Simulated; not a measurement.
A made-up structure of C2H3BCl (charge -1), singlet:

```json
{"atom": "C1", "x (Å)": "-1.4039", "y (Å)": "0.9279", "z (Å)": "0.0982"}
{"atom": "C2", "x (Å)": "-0.1829", "y (Å)": "0.4706", "z (Å)": "0.5655"}
{"atom": "B3", "x (Å)": "0.7551", "y (Å)": "-0.5072", "z (Å)": "-0.0656"}
{"atom": "Cl4", "x (Å)": "0.4445", "y (Å)": "-1.3231", "z (Å)": "-1.6569"}
{"atom": "H5", "x (Å)": "-1.5892", "y (Å)": "0.4245", "z (Å)": "-0.8776"}
{"atom": "H6", "x (Å)": "0.9882", "y (Å)": "0.5176", "z (Å)": "0.4011"}
{"atom": "H7", "x (Å)": "1.8110", "y (Å)": "-0.8610", "z (Å)": "0.4034"}
```

It is relaxed with PBE-D4/def2-SVPD and then PBE0-D4/def2-TZVPD. Atoms count as bonded within 1.22 times the sum of their covalent radii (H–H: 0.88 Å). The end point is not checked to be a true minimum.

(1) Does its bonding change? (Judge from chemistry; the calculation decides.)

Results:

(1) By the calculation: Yes. Formed: none; broken: C2–H6.

Where it ends: The first stage lowers the energy by 5.79 eV in 14 steps. It ends as C₂H₃BCl ([CH][C][BH2][Cl]), total charge -1:
| atom | x (Å) | y (Å) | z (Å) |
| --- | --- | --- | --- |
| C1 | -1.5121 | 0.7708 | 0.0129 |
| C2 | -0.4153 | 0.2578 | -0.0665 |
| B3 | 1.0179 | -0.3751 | -0.1342 |
| Cl4 | 1.0502 | -1.7768 | -1.4735 |
| H5 | -2.4783 | 1.2122 | 0.0727 |
| H6 | 1.8444 | 0.4531 | -0.4696 |
| H7 | 1.3160 | -0.8927 | 0.9263 |

Labels in which every atom is bracketed show which atoms are joined, not bond orders.

For scale, one of the runs: PBE0-D4/def2-TZVPD relaxation, 184 basis functions, launched by `dft run in.yaml --threads 2 --pin off --events-out ev --progress --plain --max-ram 4352MiB`. Hardware: 2 CPU threads of an Arm Neoverse V2, shared host. Wall time about 21 s.
